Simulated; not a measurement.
Ag I, 47 electrons, occupied as [Kr] 4d10 5s1 (the NIST ground configuration).

All-electron calculation, scalar-relativistic Kohn-Sham, r2SCAN, spin-polarised, spherical densities, finite nucleus; open shells are filled with parallel spins first (spin-orbit coupling, left out, can overturn this in heavy ions); meta-GGA in the generalised Kohn-Sham scheme; Fermi nuclear charge, rms radius 4.5454 fm. Program: a radial shooting solver on a logarithmic mesh with Libxc functionals.

Energy parts (hartree):
| part | energy |
|---|---|
| total | -5316.67557 |
| kinetic | 5523.47834 |
| electron-nucleus | -12851.53997 |
| Hartree | 2161.02585 |
| exchange-correlation | -149.63979 |

Orbitals (lengths in bohr, moments of r in powers of bohr; r(max) is where P^2 peaks; r(90%) holds 90 % of the orbital's charge):
orbital  occ.  eigenvalue (hartree)      <r^4>   r(max)  r(90%)
1s up       1             -932.6749  4.460e-06  0.02016  0.0558
1s down     1             -932.6742  4.460e-06  0.02016  0.0558
2s down     1             -137.8363  0.0007917   0.1139   0.208
2s up       1             -137.8355  0.0007917   0.1139   0.208
2p down     3             -123.5290  0.0005688  0.09116   0.192
2p up       3             -123.5285  0.0005688  0.09116   0.192
3s up       1             -25.47901    0.03668   0.3321   0.541
3s down     1             -25.47852    0.03667   0.3321   0.541
3p up       3             -20.74152    0.03939   0.3255   0.552
3p down     3             -20.74109    0.03938   0.3255   0.552
3d down     5             -13.28862    0.03806   0.2744   0.547
3d up       5             -13.28860    0.03806   0.2744   0.547
4s down     1              -3.58730      1.360   0.8246    1.33
4s up       1              -3.58628      1.364   0.8243    1.33
4p down     3              -2.21497      2.115   0.8783    1.48
4p up       3              -2.21418      2.140   0.8780    1.49
4d up       5              -0.28357      15.23    1.037    2.33
4d down     5              -0.27563      13.00    1.034    2.26
5s up       1              -0.18230      218.4    2.533    4.75
5s down     0              -0.12721      260.3    2.499    4.92
5p up       0              -0.02132      977.5    3.408    6.64

The highest occupied level is 5s up at -4.961 eV. For comparison, the ionisation energy in NIST's Atomic Spectra Database is 7.576 eV (measured). In exact Kohn-Sham theory the highest level is minus the ionisation energy, but local and semilocal functionals leave it too shallow, through self-interaction and a potential that decays too fast; potentials with the right tail come closer.

Time and hardware: the run behind this took 0.32 s of wall time on one thread (processor not recorded).
